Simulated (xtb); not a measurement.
xtb input (GFN1-xTB):

```bash
xtb mol.xyz --gfn 1 --opt tight --chrg 0 --uhf 0
```
mol.xyz:
```
2

B     -0.00000000    -0.00000000    -0.20551333
H      0.00000000     0.00000000     1.02756663
```

End of the output:

```
         :::::::::::::::::::::::::::::::::::::::::::::::::::::
         ::                     SUMMARY                     ::
         :::::::::::::::::::::::::::::::::::::::::::::::::::::
         :: total energy              -1.790336728818 Eh    ::
         :: gradient norm              0.000034448036 Eh/a0 ::
         :: HOMO-LUMO gap              2.556558260923 eV    ::
         ::.................................................::
         :: SCC energy                -1.797845155228 Eh    ::
         :: -> electrostatic           0.001679844796 Eh    ::
Note: The following floating-point exceptions are signalling: IEEE_DIVIDE_BY_ZERO IEEE_DENORMAL
normal termination of xtb
         :: repulsion energy           0.007617439425 Eh    ::
         :: dispersion energy         -0.000109013015 Eh    ::
         :: halogen bond corr.         0.000000000000 Eh    ::
         :: add. restraining           0.000000000000 Eh    ::
         :: total charge              -0.000000000000 e     ::
         :::::::::::::::::::::::::::::::::::::::::::::::::::::

           -------------------------------------------------
          |                Property Printout                |
           -------------------------------------------------

    * Orbital Energies and Occupations

         #    Occupation            Energy/Eh            Energy/eV
      -------------------------------------------------------------
         1        2.0000           -0.5175361             -14.0829
         2        2.0000           -0.3811517             -10.3717 (HOMO)
         3                         -0.2871999              -7.8151 (LUMO)
         4                         -0.2871999              -7.8151
         5                         -0.0535296              -1.4566
         6                          0.2049863               5.5780
      -------------------------------------------------------------
                  HL-Gap            0.0939518 Eh            2.5566 eV
             Fermi-level           -0.3341758 Eh           -9.0934 eV

  Mulliken/CM5 charges         n(s)   n(p)   n(d)
     1B     0.11830  0.03078   1.763  1.119  0.000
     2H    -0.11830 -0.03078   1.118  0.000  0.000

Wiberg/Mayer (AO) data.
largest (>0.10) Wiberg bond orders for each atom

 ---------------------------------------------------------------------------
     #   Z sym  total        # sym  WBO       # sym  WBO       # sym  WBO
 ---------------------------------------------------------------------------
     1   5 B    1.030 --     2 H    1.030
     2   1 H    1.030 --     1 B    1.030
 ---------------------------------------------------------------------------

Topologies differ in total number of bonds
Writing topology from bond orders to xtbtopo.mol

 dipole moment from electron density (au)
     X       Y       Z
   0.0000   0.0000   0.3489  total (Debye):    0.887

           -------------------------------------------------
          |                Geometry Summary                 |
           -------------------------------------------------

      molecular mass/u    :       11.8189688
   center of mass at/Å    :        0.0000000       0.0000000      -0.1062207
  moments of inertia/u·Å² :        0.0000000E+00   0.1434209E+01   0.1434209E+01
rotational constants/cm⁻¹ :             Infinity   0.1175396E+02   0.1175396E+02

optimized geometry written to: xtbopt.xyz

           -------------------------------------------------
          | TOTAL ENERGY               -1.790336728818 Eh   |
          | GRADIENT NORM               0.000034448036 Eh/α |
          | HOMO-LUMO GAP               2.556558260923 eV   |
           -------------------------------------------------

------------------------------------------------------------------------
------------------------------------------------------------------------
 total:
 SCF:
 ANC optimizer:
```
